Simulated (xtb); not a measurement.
Si(F)(H)2(NHMe) (CH6FNSi), SMILES F[SiH2]NC. All values are semi-empirical tight-binding results from xtb (GFN2-xTB unless named), good for trends rather than for accurate numbers. Geometry optimised at GFN2-xTB. One conformer was computed; it need not be the lowest.

The orbital gap is 5.48 eV. The dipole moment is 2.00 D and the zero-point energy comes out as 45.2 kcal/mol. The G − E(el) at 298.15 K (modified RRHO) is 26.5 kcal/mol and the static polarisability (D4 model) is 55.2 bohr³. The solvation energy, GFN2-xTB/ALPB(water) comes out as -1.0 kcal/mol and the solvation energy, GFN2-xTB/ALPB(toluene) is -2.1 kcal/mol.
